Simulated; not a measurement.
A set of 12 reactions (redistribution), with CCSD(T)/CBS values in kJ/mol:

```
                                                                                                     reaction      ΔE
                      `[CH3][Sn]([SH])([Cl])[Cl]` + `B/C=C(\F)Cl` → `[SH][Sn]([Cl])([Cl])[Cl]` + `B/C=C(/C)F`  -119.3
                                                `CSB[SiH3]` + `BN(C)[SiH2]Cl` → `BN(C)[SiH2][SiH3]` + `CSBCl`    19.2
                                  `[OH][AlH][SiH2][SeH]` + `[CH3][GaH2]` → `C[SiH2][AlH][OH]` + `[GaH2][SeH]`   -56.1
`[SiH3][SiH2][GeH2][SiH2][GeH3]` + `C[CH2][GeH2][SiH3]` → `[SiH3][GeH2][GeH2][SiH2][GeH3]` + `CC[SiH2][SiH3]`   -21.8
                    `[CH2]1[CH2][GeH2]1` + `O[SiH2][Si](O)(F)F` → `[F][GeH]1[CH2][CH2]1` + `O[SiH2][SiH](O)F`   126.4
                                              `C[Si](F)(F)F` + `CCO[SiH2]Cl` → `CCO[Si](C)(F)F` + `F[SiH2]Cl`     4.5
                                              `C#C[SiH](Cl)Cl` + `OBN[SiH3]` → `[SiH3]N[SiH](Cl)Cl` + `C#CBO`    26.3
                                `C[SiH2]S[SiH2][GaH2]` + `FC[SiH3]` → `[SiH3][CH2][GaH2]` + `C[SiH2]S[SiH2]F`  -241.9
                                                    `N[SiH](O)BO` + `CSS[SiH3]` → `N[SiH](O)S[SiH3]` + `CSBO`  -207.8
   `[CH3][W](=[S])(=[S])[Cl]` + `O[SiH](O)N[SiH](O)Cl` → `[CH3][W]([OH])(=[S])=[S]` + `O[SiH](O)N[SiH](Cl)Cl`    42.5
                            `O=C=[N][GeH]([F])[Cl]` + `C=[N][SnH3]` → `C=[N][GeH]([F])[Cl]` + `O=C=[N][SnH3]`   -25.2
                                `N[SiH]([SiH3])BF` + `N[SiH2]O[SiH3]` → `N[SiH]([SiH3])[SiH3]` + `N[SiH2]OBF`   -76.8
```

Computed with an electronic-structure code on PBE0-D4/def2-TZVP structures; ΔE is electronic, products minus reactants. CCSD(T)/CBS is the MP2 limit (def2-TZVPP, def2-QZVPP) plus CCSD(T) − MP2 in def2-TZVPP, frozen cores. This one scheme is used for every species. Double bonds are as drawn, so ΔE can hold a change between cis and trans. DFT in def2-TZVPP. B3LYP here is the variant with VWN-RPA as its local correlation; programs differ in this. def2 core potentials past Kr. For Ga, Ge, Se, Sn, W outer-core shells are correlated without core-valence functions, which leaves a few kJ/mol of doubt a bond. Scalar relativity is left out up to krypton. One conformer a species, not always the lowest.

Give the mean, mean absolute and largest difference (level minus CCSD(T)/CBS, kJ/mol) for: PBE-D4, r2SCAN-D4, PBE0-D4, ωB97X-V, ωB97M-V, B2PLYP, PBE0, B3LYP, SCS-MP2/def2-TZVPP, CCSD(T)/def2-TZVPP, HF/def2-QZVPP, MP2/def2-QZVPP, HF/CBS(def2), MP2/CBS(def2). (Estimate.)

Computed: 
```csv
level,mean,mean absolute,largest
PBE-D4,1.1,8.8,33.3
r2SCAN-D4,-1.3,3.9,10.9
PBE0-D4,-0.6,5.3,22.7
ωB97X-V,-1.8,4.0,-12.1
ωB97M-V,-1.8,2.9,-8.3
B2PLYP,-0.6,1.9,-5.8
PBE0,-0.7,4.9,18.1
B3LYP,-0.5,3.7,8.9
SCS-MP2/def2-TZVPP,0.1,4.2,12.4
CCSD(T)/def2-TZVPP,-0.1,2.3,4.8
HF/def2-QZVPP,-5.2,8.2,-26.6
MP2/def2-QZVPP,0.0,5.1,17.4
HF/CBS(def2),-5.2,8.3,-26.8
MP2/CBS(def2),0.1,5.0,-17.8
```

The largest T1 diagnostic in the set is 0.022, for `[CH3][W]([OH])(=[S])=[S]` (customary mark 0.02).

CCSD(T)/CBS is a level of theory with its own doubt, and the functionals carry their triple-zeta basis error, so these figures describe this set and don't rank the functionals.

Wall-clock times of runs on species here (5 to 17 atoms): PBE-D4/def2-TZVPP single point (48 runs), 1.1 to 7.5 s each on 2 to 4 threads, plus one NVIDIA H100 GPU for 7 of the runs; r2SCAN-D4/def2-TZVPP single point (48 runs), 1.6 to 13 s each on 2 to 4 threads, plus one NVIDIA H100 GPU for 7 of the runs; B97M-V/def2-TZVPP single point (39 runs), 3 to 23 s each on 2 to 4 threads, plus one NVIDIA H100 GPU for 3 of the runs; CCSD(T)/def2-QZVPP single point, 14 s on one NVIDIA H100 GPU, with 2 threads; PBE0-D4/def2-TZVP relaxation (48 runs), 8 s to 2.7 min each on 2 to 4 threads, plus one NVIDIA H100 GPU for 7 of the runs; PBE0-D4/def2-TZVP vibrational analysis (37 runs), 21 s to 5.1 min each on 2 to 4 threads, plus one NVIDIA H100 GPU for one of the runs. They ran on various AMD EPYC, Arm Neoverse and Intel Xeon processors (where recorded). Some hosts and some GPUs were shared with other jobs. The program was a development build.
